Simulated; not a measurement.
Species: the vanadium ion V8+. Configuration: [He] 2s2 2p4 3s2 3p5 (not the ground configuration). Calculated with a radial shooting solver on a logarithmic mesh with Libxc functionals: scalar-relativistic Kohn-Sham, OLYP, spin-unpolarised, spherical densities, point nucleus.

Local quantities along the radius. ELF = 1/(1 + alpha^2) is the electron localisation function; alpha = (tau - tau_W)/tau_unif compares the Pauli kinetic energy density with that of the uniform gas; -r V(r) is the screened charge that the Kohn-Sham potential presents (atomic units); r v_xc is r times the local exchange-correlation potential (hartree bohr). tau is taken from the large components.

r (bohr)	ELF	alpha	-r V(r)	r v_xc
0.002481	1.000	0.01176	22.85	-0.06294
0.003179	1.000	0.01202	22.80	-0.07636
0.004074	1.000	0.01251	22.74	-0.09335
0.005221	1.000	0.01328	22.66	-0.1146
0.00669	1.000	0.01444	22.56	-0.1408
0.008573	1.000	0.01617	22.44	-0.1728
0.01099	1.000	0.01878	22.27	-0.2110
0.01408	0.999	0.02283	22.07	-0.2558
0.01804	0.999	0.02942	21.81	-0.3069
0.02312	0.998	0.04081	21.49	-0.3627
0.02963	0.996	0.06216	21.09	-0.4204
0.03796	0.989	0.1062	20.61	-0.4744
0.04865	0.959	0.2074	20.05	-0.5156
0.06234	0.825	0.4598	19.37	-0.5304
0.07989	0.477	1.046	18.57	-0.5092
0.1024	0.238	1.790	17.67	-0.4854
0.1312	0.288	1.574	16.78	-0.5879
0.1681	0.576	0.8580	15.82	-0.7127
0.2154	0.785	0.5234	14.79	-0.8178
0.2761	0.774	0.5411	13.73	-0.8527
0.3538	0.356	1.346	12.57	-0.7144
0.4533	0.091	3.152	11.39	-0.5355
0.5809	0.416	1.185	10.68	-0.8215
0.7444	0.852	0.4172	9.940	-0.9816
0.954	0.884	0.3621	9.338	-0.9819
1.222	0.753	0.5730	8.663	-0.5779
1.567	0.319	1.460	8.563	-0.5513
2.007	0.025	6.196	8.806	-0.8049
2.572	0.000	51.91	8.248	-0.2475

On this mesh the ELF has minima near r = 0.12, 0.45 bohr, which separate the shells, and maxima near 0.24 (0.81), 0.84 (0.89).

Self-consistent cycle (total energy in hartree, residual of the potential): 1: -886.010544, 8e+00; 2: -887.366652, 5e+00; 3: -888.293781, 1e-01; 4: -888.294878, 5e-02; 5: -888.294826, 1e-03; 6: -888.294829, 1e-04; 7: -888.294829, 6e-05; 8: -888.294829, 7e-07; 9: -888.294829, 4e-07; 10: -888.294829, 2e-07; 11: -888.294829, 1e-07; 12: -888.294829, 5e-09.

Run time: the run behind this took 0.09 s on one thread (processor not recorded).
